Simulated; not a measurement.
Species: Ce2+. Configuration: [Xe] 4f2. All-electron calculation, scalar-relativistic Kohn-Sham, TASK exchange with Perdew-Wang LDA correlation, spin-polarised, spherical densities, finite nucleus; open shells are filled with parallel spins first (spin-orbit coupling, left out, can overturn this in heavy ions); meta-GGA in the generalised Kohn-Sham scheme; Fermi nuclear charge, rms radius 4.8771 fm. Program: a radial shooting solver on a logarithmic mesh with Libxc functionals.

Unscreened Slater integrals over Kohn-Sham orbitals (eV). They are taken over the spin-up orbitals.

| integral | value |
|---|---|
| F0(4f,4f) | 21.981 |
| F2(4f,4f) | 10.007 |
| F4(4f,4f) | 6.1930 |
| F6(4f,4f) | 4.4315 |
| F0(4f,5p) | 15.902 |
| F2(4f,5p) | 6.1220 |
| G2(4f,5p) | 3.8156 |
| G4(4f,5p) | 2.8324 |
| F0(4f,5s) | 17.523 |
| G3(4f,5s) | 4.0556 |
| F0(4f,4d) | 26.123 |
| F2(4f,4d) | 11.981 |
| F4(4f,4d) | 7.5321 |
| G1(4f,4d) | 14.114 |
| G3(4f,4d) | 8.7154 |
| G5(4f,4d) | 6.1226 |
| F0(5p,5p) | 13.816 |
| F2(5p,5p) | 7.4619 |
| F0(5p,5s) | 14.677 |
| G1(5p,5s) | 9.8659 |
| F0(5p,4d) | 17.253 |
| F2(5p,4d) | 4.9110 |
| G1(5p,4d) | 1.4242 |
| G3(5p,4d) | 1.3741 |
| F0(5s,5s) | 15.782 |
| F0(5s,4d) | 19.337 |
| G2(5s,4d) | 2.1391 |
| F0(4d,4d) | 32.631 |
| F2(4d,4d) | 16.586 |
| F4(4d,4d) | 11.079 |

Derived for the open shells (J is the average intra-shell exchange parameter used in DFT+U). 4f: F4/F2 = 0.619, F6/F2 = 0.443, J = (286 F2 + 195 F4 + 250 F6)/6435 = 0.8046 eV.

Timing: the calculation behind this needed 0.34 s of wall time on one thread of Arm Neoverse N1. The host was shared with other jobs, which can slow a run.
